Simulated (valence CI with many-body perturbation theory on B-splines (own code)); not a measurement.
## Energy levels of Lv II

Level of theory: relativistic CI+MBPT: five valence electrons over a frozen Dirac-Fock core [Rn] 5f14 6d10, radial functions for each j: 9 s, 9 p, 8 d, 6 f, 3 g, 1 h, with the one-electron correlation potential Σ1, the two-electron term Σ2, the three-electron term Σ3, Breit, model QED; selected CI, second order for the rest, scaled by the run's own slope (own B-spline code, finite nucleus).

Mean errors against measured p-block spectra of neutral and singly charged atoms are about 60 cm⁻¹ for light ones, 150 cm⁻¹ for heavy ones and 200 to 350 for 6p and 7p shells, the worst levels three or four times that. Among the levels kept, up to 510 cm⁻¹ of a level comes from second order outside the variational space, and about a tenth of that is noise between levels of different J, which matters for small intervals. The start configuration was taken from a lighter ion of the sequence.

Levels 1 to 23 of 23, with energies above the lowest level, (7s^2 7p1/2^2 7p3/2) J=3/2. "Leading %" is the weight of the configuration and term that name the level; weights of strongly mixed levels are sums over their largest components and can fall short, so below about 35 % the name and the second component can differ from the true leading terms, or belong to a minority configuration. In the jj column 3d3/2^4 stands for four electrons in 3d with j = 3/2. Lifetimes count E1, E2, E3, M1 and M2 decay at the calculated energies, and are blank where another channel may lead or the interval is too uncertain; long ones can be off by a factor of two.

```csv
No.,Configuration,Term,J,E (cm⁻¹),Leading %,Lifetime,Second component,g,Leading jj
1,7s2 7p3,2P°,3/2,0.0,45,,28 % 7s2 7p3 4S°,1.378,7s^2 7p1/2^2 7p3/2 (97 %)
2,7s2 7p2 8s,4P,1/2,38721,48,2.23 ns,28 % 7s2 7p2 8s 2S,2.032,7s^2 7p1/2^2 8s (97 %)
3,7s2 7p3,4S°,3/2,54354,52,2.65 μs,44 % 7s2 7p3 2D°,1.456,7s^2 7p1/2 7p3/2^2 (96 %)
4,7s2 7p2 8p,2P°,1/2,54378,43,15.8 ns,39 % 7s2 7p2 8p 4D°,0.666,7s^2 7p1/2^2 8p1/2 (97 %)
5,7s2 7p2 7d,2D,3/2,56564,39,6.44 ns,34 % 7s2 7p2 7d 4F,0.794,7s^2 7p1/2^2 7d3/2 (97 %)
6,7s2 7p3,2D°,5/2,58701,96,436 μs,,1.201,7s^2 7p1/2 7p3/2^2 (96 %)
7,7s2 7p2 7d,2D,5/2,59280,32,971 ps,18 % 7s2 7p2 7d 4D,1.202,7s^2 7p1/2^2 7d5/2 (97 %)
8,7s2 7p2 8p,2P°,3/2,63817,31,5.00 ns,20 % 7s2 7p2 8p 4D°,1.335,7s^2 7p1/2^2 8p3/2 (97 %)
9,7s2 7p3,2P°,1/2,65299,96,5.87 μs,,0.665,7s^2 7p1/2 7p3/2^2 (96 %)
10,7s2 7p2 9s,4P,1/2,72022,47,5.48 ns,28 % 7s2 7p2 9s 2S,2.008,7s^2 7p1/2^2 9s (97 %)
11,7s2 7p2 9p,2P°,1/2,77965,44,43.5 ns,38 % 7s2 7p2 9p 4D°,0.666,7s^2 7p1/2^2 9p1/2 (97 %)
12,6f 7s2 7p2,2F°,5/2,78217,38,4.62 ns,30 % 6f 7s2 7p2 4G°,0.857,6f5/2 7s^2 7p1/2^2 (97 %)
13,6f 7s2 7p2,2F°,7/2,78369,34,5.56 ns,17 % 6f 7s2 7p2 2G°,1.144,6f7/2 7s^2 7p1/2^2 (97 %)
14,7s2 7p2 8d,2D,3/2,79535,39,7.27 ns,33 % 7s2 7p2 8d 4F,0.798,7s^2 7p1/2^2 8d3/2 (97 %)
15,7s2 7p2 8d,2D,5/2,80502,33,2.68 ns,18 % 7s2 7p2 8d 4D,1.201,7s^2 7p1/2^2 8d5/2 (97 %)
16,7s2 7p2 9p,2P°,3/2,81739,32,12.4 ns,20 % 7s2 7p2 9p 4D°,1.335,7s^2 7p1/2^2 9p3/2 (97 %)
17,7s2 7p2 10s,4P,1/2,85705,46,12.3 ns,28 % 7s2 7p2 10s 2S,2.004,7s^2 7p1/2^2 10s (97 %)
18,7s2 7p2 7f,2F°,5/2,88516,38,12.7 ns,30 % 7s2 7p2 7f 4G°,0.856,7s^2 7p1/2^2 7f5/2 (97 %)
19,7s2 7p2 7f,2F°,7/2,88619,34,16.2 ns,17 % 7s2 7p2 7f 4F°,1.143,7s^2 7p1/2^2 7f7/2 (97 %)
20,7s2 7p2 10p,2P°,1/2,88650,44,92.6 ns,38 % 7s2 7p2 10p 4D°,0.666,7s^2 7p1/2^2 10p1/2 (97 %)
21,5g 7s2 7p2,2G,7/2,88746,38,15.9 ns,28 % 5g 7s2 7p2 4H,0.889,5g7/2 7s^2 7p1/2^2 (98 %)
22,5g 7s2 7p2,2G,9/2,88746,34,16.2 ns,18 % 5g 7s2 7p2 4F,1.111,5g9/2 7s^2 7p1/2^2 (98 %)
23,7s2 7p2 9d,2D,3/2,88968,40,13.1 ns,32 % 7s2 7p2 9d 4F,0.799,7s^2 7p1/2^2 9d3/2 (97 %)
```

The ionisation energy to 7s2 7p2 3P_0 of the next ion comes out as 13.267 eV. All 23 levels together are meant to be complete up to 89284 cm⁻¹.

The run behind this took 3.3 min of wall time on one thread of Arm Neoverse V2. The host was shared, so the time is rough.
